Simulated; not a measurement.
Relaxation path of ClH6Si3 (charge +1) (drawn as [SiH2+][Si@@H]([SiH3])Cl). Level of theory: PBE0-D3(BJ)/def2-TZVP, restricted as run.

```xyz
10

Si     1.9972     0.3916     0.2117
Si    -1.6369     0.4280     0.0259
Cl     0.2604    -1.8246    -1.9223
Si     0.1763    -0.8711    -0.0606
H      2.2804     1.4812    -0.7340
H      2.9062     0.1370     1.3389
H     -1.6927     1.0998     1.3326
H     -1.5629     1.4356    -1.0424
H     -2.8391    -0.3983    -0.1576
H      0.1111    -1.8792     1.0078
```
Charge +1, spin multiplicity 1.

Energy above the end point at the optimiser's evaluations (trial steps that it rejected included):

(evaluation, kcal/mol): (1, 25.81); (2, 18.29); (4, 17.20); (5, 16.99); (6, 16.92); (8, 16.22); (9, 14.25); (10, 10.75); (12, 3.16); (13, 1.77); (14, 0.92); (15, 0.32); (17, 0.03); (18, 0.02); (19, 0.02); (21, 0.00); (22, 0.00); (23, 0.00); (25, 0.00); (26, 0.00)

Distances along the way (Å):

| evaluation | Si1–Cl3 |
|---|---|
| 1 | 3.53 |
| 6 | 3.25 |
| 11 | 2.48 |
| 16 | 2.21 |
| 21 | 2.21 |
| 26 | 2.21 |

Outcome: it rearranges (formed Si1–Cl3), SMILES [SiH3][Si@@H]1[SiH2][Cl+]1; minimum (C1). Another start of this set ends 11.0 kcal/mol lower at this level ([SiH2]1[SiH2][Cl+][SiH2]1; C2v).
